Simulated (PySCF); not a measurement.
## Lv⁹⁸⁺ (livermorium, charge +98): Hartree-Fock from Schrödinger to Dirac-Coulomb-Breit

Occupied: 1s1/2, 2s1/2, 2p1/2, 2p3/2, 3s1/2, 3p1/2, 3p3/2. Hartree-Fock calculated with PySCF 2.14 in an even-tempered Gaussian basis (15 s from 22 bohr⁻², ratio 2.7; 14 p from 26 bohr⁻², ratio 2.7), Gaussian nucleus throughout. NR is non-relativistic, sf-X2C the spin-free one-electron X2C Hamiltonian, X2C adds the bare one-electron spin-orbit term, X2C-SNSO screens it by Boettger's factors, DC is four-component Dirac-Coulomb, and the Gaunt and Breit terms are added at first order (total energies over the DC spinors, levels after relaxing the spinors in that mean field). QED terms are absent. Levels marked empty are virtual spinors of this ion; the basis has s and p functions only, so 3d, which can lie below the n = 4 levels, is absent.

```
Hamiltonian  E (hartree)
         NR  -30853.0170
     sf-X2C  -37612.9958
        X2C  -38099.0797
   X2C-SNSO  -38077.2523
         DC  -38128.0724
   DC+Gaunt  -38044.9619
   DC+Breit  -38052.0998
```

```csv
level (eV),NR,sf-X2C,X2C,X2C-SNSO,DC,DC+Gaunt,DC+Breit
1s1/2,-173141.9,-222276.2,-221872.4,-221890.6,-222435.0,-221200.4,-221280.3
2s1/2,-39307.5,-54139.3,-54017.2,-54022.4,-54135.6,-53960.9,-53978.2
2p1/2,-38628.3,-42477.9,-53343.8,-53025.2,-53174.2,-52895.7,-52913.6
2p3/2,-38628.3,-42477.9,-39569.8,-39614.9,-39670.4,-39534.9,-39554.4
3s1/2,-16385.0,-20939.5,-20904.7,-20906.2,-20934.3,-20888.9,-20894.7
3p1/2,-16087.9,-17653.4,-20565.4,-20484.2,-20524.2,-20455.1,-20461.3
3p3/2,-16087.9,-17653.4,-16824.5,-16837.5,-16851.4,-16815.7,-16822.3
4s1/2 (empty),-8772.7,-10564.3,-10554.7,-10555.1,-10565.1,-10547.3,-10549.9
4p1/2 (empty),-8636.5,-9333.4,-10446.9,-10416.1,-10431.5,-10405.0,-10407.9
4p3/2 (empty),-8636.5,-9333.4,-9017.2,-9022.2,-9027.0,-9013.6,-9016.4
```

Task: How large are the two-electron picture-change error of X2C and the Breit correction in the total energy?

Result: X2C-1e lies 28.9927 hartree above Dirac-Coulomb; Gaunt adds 83.1105 and the full Breit term 75.9726 hartree.

| interval (eV) | X2C | X2C-SNSO | DC | DC+Gaunt | DC+Breit |
| --- | --- | --- | --- | --- | --- |
| 2p3/2 − 2p1/2 | 13770 | 13410 | 13500 | 13360 | 13360 |
| 3p3/2 − 3p1/2 | 3741 | 3647 | 3673 | 3639 | 3639 |
| 4p3/2 − 4p1/2 | 1430 | 1394 | 1405 | 1391 | 1392 |

Weight of the small component: 1s1/2 0.226, 2s1/2 0.0568, 2p1/2 0.0576, 2p3/2 0.0426, 3s1/2 0.0217, 3p1/2 0.0217, 3p3/2 0.0176, 4s1/2 0.0108, 4p1/2 0.0109, 4p3/2 0.00876.

The whole ladder took 60 s of wall time on 1 thread of Neoverse-V2 (shared host), launched as `OMP_NUM_THREADS=1 python relrun3.py TASK.json OUT` (a driver that calls PySCF for each Hamiltonian).
